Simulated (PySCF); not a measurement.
Isomers of C5H4F4O, mass 156.020 u with the commonest isotopes. Method: PBE0/pcSseg-1 in PySCF (dipole) on a GFN2-xTB geometry, gas phase. One conformer each, none proved a minimum here; rigid rotors.

**Question.** Order these by out-of-plane moment Σ m c² = (Ia + Ib − Ic)/2, largest first.
A. `[F:1][C@@H:2]1[CH2:3][C@:4]2([F:5])[O:6][C@:7]2([F:8])[C@@H:9]1[F:10]` with F1–C2–C3–C4 -95°, C2–C3–C4–F5 -162°, C3–C4–O6–C7 -99°, C4–O6–C7–F8 -114°
B. `FC1=COC[C@@H]1C(F)(F)F`
C. `FC([C@]1(F)C=COC1)(F)F`
D. `FC1=C(C(F)(F)F)COC1`

**Answer.** C (102.90 u·Å²), B (55.99 u·Å²), A (48.55 u·Å²), D (47.03 u·Å²).

**Question.** Order these by rotational constant C, largest first.
A. `FC1=COC[C@@H]1C(F)(F)F`
B. `FC1=C(C(F)(F)F)COC1`
C. `FC(F)(F)[C@]1(F)C=COC1`
D. `[F:1][C@@H:2]1[CH2:3][C@:4]2([F:5])[O:6][C@:7]2([F:8])[C@@H:9]1[F:10]` with F1–C2–C3–C4 -95°, C2–C3–C4–F5 -162°, C3–C4–O6–C7 -99°, C4–O6–C7–F8 -114°

**Answer.** C (1065 MHz), D (940.8 MHz), A (905.2 MHz), B (816.1 MHz).

**Question.** Order these by rotational constant A, smallest first.
A. `[F:1][C@@H:2]1[CH2:3][C@:4]2([F:5])[O:6][C@:7]2([F:8])[C@@H:9]1[F:10]` with F1–C2–C3–C4 -95°, C2–C3–C4–F5 -162°, C3–C4–O6–C7 -99°, C4–O6–C7–F8 -114°
B. `FC(F)(F)[C@]1(F)C=COC1`
C. `FC1=C(C(F)(F)F)COC1`

**Answer.** A (1970 MHz), C (2087 MHz), B (2254 MHz).

```csv
SMILES,point group,Ia (u·Å²),Ib (u·Å²),Ic (u·Å²),κ,μa (D),μb (D),μc (D)
F[C@@H]1C[C@]2(F)O[C@]2(F)[C@@H]1F,C1,256.60,377.66,537.15,-0.23,0.33,1.95,3.53
FC(F)(F)[C@]1(F)C=COC1,C1,224.23,456.18,474.60,-0.93,1.87,0.59,0.17
FC1=C(C(F)(F)F)COC1,Cs,242.19,471.15,619.28,-0.60,1.80,0.02,0.01
FC1=COC[C@@H]1C(F)(F)F,C1,253.12,417.14,558.28,-0.44,1.20,1.13,1.36
```

Cost: 4 timed runs behind this (PBE0/pcSseg-1 NMR shielding; inputs of 14 atoms) took 29 to 61 s of wall time each, on one thread of Arm Neoverse N1 or Arm Neoverse V2 (where recorded). Some hosts were shared with other jobs, which can slow a run.
